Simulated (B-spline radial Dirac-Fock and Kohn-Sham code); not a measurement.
## Photoionisation of thorium ions at Mg Kα (1253.6 eV)

The computed values come from an atomic code on a B-spline grid: Dirac-Hartree-Slater photoionisation with all multipoles and Dirac-Fock thresholds. Cross sections in kb; a dash marks an empty subshell or a threshold above the photon energy.

| ion | configuration | total | 4p3/2 | 4f7/2 | 6s | 6p1/2 | 6p3/2 |
| --- | --- | --- | --- | --- | --- | --- | --- |
| Th | [Rn] 6d2 7s2 | 1703 | 131 | 513 | 2.89 | 2.20 | 6.52 |
| Th²⁺ | [Rn] 5f1 6d1 | 1704 | 131 | 512 | 2.81 | 2.13 | 6.31 |
| Th³⁺ | [Rn] 5f1 | 1703 | 131 | 512 | 2.83 | 2.16 | 6.54 |
| Th⁴⁺ | [Xe] 4f14 5d10 6s2 6p6 | 1702 | 131 | 512 | 2.98 | 2.34 | 7.22 |
